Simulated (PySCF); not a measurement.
Species: Cu(CNMe)H, C2H4CuN (singlet state).
Bonds: Cu1–C2, C2–N3, N3–C4. Hydrogens: H8 on Cu1; H5, H6, H7 on C4.

The closed-shell ground state was solved at several levels (PySCF, density fitting, gas phase, non-relativistic). Geometry: PBE0-D3(BJ)/def2-SVP; no solvent, vibrations or thermal averaging.

```json
{"level": "PBE0/pcSseg-1 (pcSseg-2 on Cu)", "basis functions": "144", "HOMO (eV)": "-5.90", "LUMO (eV)": "-0.80", "gap (eV)": "5.10", "dipole (D)": "8.43"}
{"level": "B3LYP/pcSseg-1 (pcSseg-2 on Cu)", "basis functions": "144", "HOMO (eV)": "-5.77", "LUMO (eV)": "-1.03", "gap (eV)": "4.74", "dipole (D)": "8.30"}
{"level": "wB97X-D/def2-SVPD", "basis functions": "126", "HOMO (eV)": "-7.78", "LUMO (eV)": "0.67", "gap (eV)": "8.45", "dipole (D)": "8.68"}
{"level": "PBE/pcJ-1 (pcSseg-1 on Cu)", "basis functions": "166", "HOMO (eV)": "-4.83", "LUMO (eV)": "-1.66", "gap (eV)": "3.17", "dipole (D)": "7.77"}
```

Question: What might PBE/pcSseg-1 (pcSseg-2 on Cu) (144 basis functions) give for the same quantities?

Answer: HOMO -4.89 eV, LUMO -1.73 eV, gap 3.16 eV, dipole 7.87 D.

Question: In the pcSseg-1 (pcSseg-2 on Cu) basis, how does the gap go with the fixed share of exact exchange?

Answer: PBE (0 %) 3.16 eV; B3LYP (20 %) 4.74 eV; PBE0 (25 %) 5.10 eV. Each rise in the share widens the gap here.

Question: How far do the dipole and the HOMO energy spread over the levels?

Answer: The dipole runs from 7.77 to 8.68 D (mean 8.21 D) and the HOMO from -7.78 to -4.83 eV.

Wall-clock times with 8 atoms in the input: B3LYP/pcSseg-1 Cu:pcSseg-2 NMR shielding, 9.4 s; PBE0/pcSseg-1 Cu:pcSseg-2 NMR shielding, 12 s; TDDFT wB97X-D/def2-SVPD, 14 s; PBE/pcSseg-1 Cu:pcSseg-2 NMR shielding, 18 s; PBE/pcJ-1 Cu:pcSseg-1 indirect spin-spin coupling, 21 s. They ran on one thread (processor not recorded). Each time covers all that its run computed.
